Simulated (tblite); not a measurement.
Torsional barriers computed with GFN2-xTB (tblite), climbing-image nudged elastic band, gas phase; electronic energies of the top image counted from the start geometry. The bands met a force threshold of 0.05 eV/Å; their tops weren't refined or checked by frequencies and can lie a kcal/mol or more above the method's true saddle points. Atom numbers follow the mapped SMILES.

Task: Rank the forward barriers of these bands, lowest first.
A. `[CH3:1][B:2]([OH:3])[O:4][CH:5]([CH3:6])[CH3:7]`: C7–C5–O4–B2 from -89° to 62°
B. `[CH2:1]=[C:2]([CH3:3])[C:4](=[CH2:5])[CH2:6][CH3:7]`: C2–C4–C6–C7 from -76° to 78°
C. `[CH2:1]1[CH2:2][CH:3]1[CH2:4][CH:5]1[CH2:6][CH2:7]1`: C3–C4–C5–C7 from 85° to -155°

Result: C (1.9 kcal/mol), A (2.6 kcal/mol), B (8.1 kcal/mol).

```json
{"SMILES": "C1CC1CC1CC1", "ends of the turned bond": "chain CH2 carbon / three-membered-ring carbon", "barrier (kcal/mol)": "1.9", "end above start (kcal/mol)": "0.2", "dihedral at top (°)": "146", "bond at start (Å)": "1.512", "bond at top (Å)": "1.521", "Eyring rate at 298 K (s⁻¹)": "2 × 10^11"}
{"SMILES": "CB(O)OC(C)C", "ends of the turned bond": "sp3 carbon bound to oxygen / boron-bound oxygen", "barrier (kcal/mol)": "2.6", "end above start (kcal/mol)": "0.2", "dihedral at top (°)": "-15", "bond at start (Å)": "1.422", "bond at top (Å)": "1.422", "Eyring rate at 298 K (s⁻¹)": "7 × 10^10"}
{"SMILES": "C=C(C)C(=C)CC", "ends of the turned bond": "fully substituted alkene carbon / allylic carbon", "barrier (kcal/mol)": "8.1", "end above start (kcal/mol)": "0.0", "dihedral at top (°)": "1", "bond at start (Å)": "1.508", "bond at top (Å)": "1.524", "Eyring rate at 298 K (s⁻¹)": "7 × 10^6"}
```

Rates take the electronic barrier for the free energy of activation. GFN2-xTB barriers can miss by several kcal/mol, and conformer orders can be wrong, so the ranking may change at better levels.

Timing: 3 timed runs behind this (inputs of 18 to 19 atoms) needed 1.7 to 3.2 s of wall time each, on one thread of various Arm Neoverse and Intel Xeon processors. The hosts were shared, so the times are rough.
